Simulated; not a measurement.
Consider the formal exchange of groups at the Si–C bond: `C=C[SiH](C)O` + `O[SiH](Cl)CF` → `C=C[Si@H](O)[Si@@H](O)Cl` + `CCF`.

Gas-phase electronic energies from the program, PBE0-D4/def2-TZVP geometries. CCSD(T)/CBS is the MP2 limit (def2-TZVPP, def2-QZVPP) plus CCSD(T) − MP2 in def2-TZVPP, frozen cores. DFT in def2-TZVPP. One conformer a species, not always the lowest.

| level | ΔE (kJ/mol) |
| --- | --- |
| r2SCAN | 29.7 |
| MP2/CBS(def2) | 33.2 |

**Question.** What does CCSD(T)/CBS give? (An estimate is asked.)

**Answer.** The calculation gave: +28.5 kJ/mol. The listed levels differ from it by 1.2, 4.7 kJ/mol.

Largest T1 diagnostic among the species: 0.012.

The D4 term adds −3.6 kJ/mol with B3LYP and −2.5 kJ/mol with PBE0; it sums over pairs of atoms, weighted by their polarisabilities, and B3LYP, whose exchange is more repulsive, gets the larger term.

B3LYP here is the variant with VWN-RPA as its local correlation; programs differ in this.

CCSD(T)/CBS has its own doubt, a few kJ/mol and more with outer-core shells, so smaller differences from it don't rank the levels.

Wall times of runs on species here: PBE0-D4/def2-TZVP vibrational analysis (2 runs), 30 s to 5.1 min each. They ran on 2 to 4 threads (processor not recorded). Development build of the program.
